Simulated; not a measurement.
Hs III, 106 electrons, occupied as [Rn] 5f14 6d5 7s1.

Calculated with a radial shooting solver on a logarithmic mesh with Libxc functionals: scalar-relativistic Kohn-Sham, PBE, spin-polarised, spherical densities, point nucleus; open shells are filled with parallel spins first (spin-orbit coupling, left out, can overturn this in heavy ions); hard spherical wall at 2.5 bohr.

Energy parts (eV):
| part | energy |
|---|---|
| total | -1159745.16 |
| kinetic | 1510079.74 |
| electron-nucleus | -3070341.45 |
| Hartree | 417907.65 |
| exchange-correlation | -17391.11 |

Orbitals (lengths in bohr, moments of r in powers of bohr; r(max) is where P^2 peaks; r(90%) holds 90 % of the orbital's charge):
| orbital | occ. | eigenvalue (eV) | r(max) | <1/r> | r(90%) |
|---|---|---|---|---|---|
| 1s up | 1 | -175154.6 | 0.005744 | 173.9 | 0.0198 |
| 1s down | 1 | -175154.5 | 0.005744 | 173.9 | 0.0198 |
| 2s up | 1 | -35023.25 | 0.03662 | 40.92 | 0.0693 |
| 2s down | 1 | -35022.96 | 0.03662 | 40.92 | 0.0693 |
| 2p up | 3 | -26815.76 | 0.03347 | 29.84 | 0.0717 |
| 2p down | 3 | -26815.50 | 0.03347 | 29.84 | 0.0717 |
| 3s up | 1 | -9275.884 | 0.1055 | 14.66 | 0.169 |
| 3s down | 1 | -9275.756 | 0.1055 | 14.66 | 0.169 |
| 3p up | 3 | -7077.991 | 0.1133 | 11.65 | 0.185 |
| 3p down | 3 | -7077.862 | 0.1133 | 11.65 | 0.185 |
| 3d up | 5 | -5671.744 | 0.09361 | 10.55 | 0.175 |
| 3d down | 5 | -5671.533 | 0.09361 | 10.55 | 0.175 |
| 4s up | 1 | -2584.912 | 0.2340 | 6.402 | 0.349 |
| 4s down | 1 | -2584.652 | 0.2340 | 6.401 | 0.349 |
| 4p up | 3 | -1874.440 | 0.2598 | 5.267 | 0.392 |
| 4p down | 3 | -1874.198 | 0.2598 | 5.267 | 0.392 |
| 4d up | 5 | -1338.796 | 0.2624 | 4.726 | 0.413 |
| 4d down | 5 | -1338.510 | 0.2624 | 4.726 | 0.413 |
| 4f up | 7 | -826.1728 | 0.2220 | 4.375 | 0.408 |
| 4f down | 7 | -825.8996 | 0.2220 | 4.375 | 0.408 |
| 5s up | 1 | -637.9089 | 0.4694 | 3.006 | 0.684 |
| 5s down | 1 | -637.3103 | 0.4694 | 3.005 | 0.684 |
| 5p up | 3 | -405.1995 | 0.5350 | 2.474 | 0.794 |
| 5p down | 3 | -404.6668 | 0.5351 | 2.474 | 0.794 |
| 5d up | 5 | -214.3926 | 0.5909 | 2.098 | 0.923 |
| 5d down | 5 | -213.8456 | 0.5910 | 2.099 | 0.922 |
| 5f up | 7 | -40.3791 | 0.6728 | 1.605 | 1.25 |
| 5f down | 7 | -39.2334 | 0.6718 | 1.620 | 1.23 |
| 6s up | 1 | -105.1018 | 0.9570 | 1.304 | 1.46 |
| 6s down | 1 | -102.9230 | 0.9524 | 1.320 | 1.45 |
| 6p up | 3 | -47.9966 | 1.177 | 1.022 | 1.75 |
| 6p down | 3 | -44.2064 | 1.163 | 1.038 | 1.74 |
| 6d up | 5 | 1.2828 | 1.461 | 0.8561 | 1.95 |
| 6d down | 0 | 6.2310 | 1.444 | 0.8648 | 1.95 |
| 6f up | 0 | 54.0951 | 1.725 | 0.8537 | 2.07 |
| 6f down | 0 | 59.1613 | 1.724 | 0.8450 | 2.08 |
| 7s up | 1 | 20.5309 | 1.776 | 0.8714 | 2.09 |
| 7s down | 0 | 25.3358 | 1.776 | 0.8631 | 2.10 |
| 7p up | 0 | 61.0684 | 1.902 | 0.9134 | 2.14 |
| 7p down | 0 | 65.0245 | 1.903 | 0.9038 | 2.14 |
| 7d up | 0 | 112.8779 | 1.995 | 0.9627 | 2.17 |
| 7d down | 0 | 116.2184 | 1.996 | 0.9587 | 2.17 |

The highest occupied level is 7s up at 20.531 eV. The configuration is held as typed, so some empty levels lie below it. Spin moment in Bohr magnetons: 6. The density falls to 0.001 e/bohr^3 at r = 2.44 bohr. Summed over all electrons, <r^2> = 47.77 bohr^2, which gives a Langevin (diamagnetic) susceptibility term of -37.8 x 10^-6 cm^3/mol. The pressure on the wall is 3700 GPa.

Run time: the run behind this took 0.39 s of wall time on one thread of Intel Xeon Platinum 8375C. The host was shared, so the time is rough.
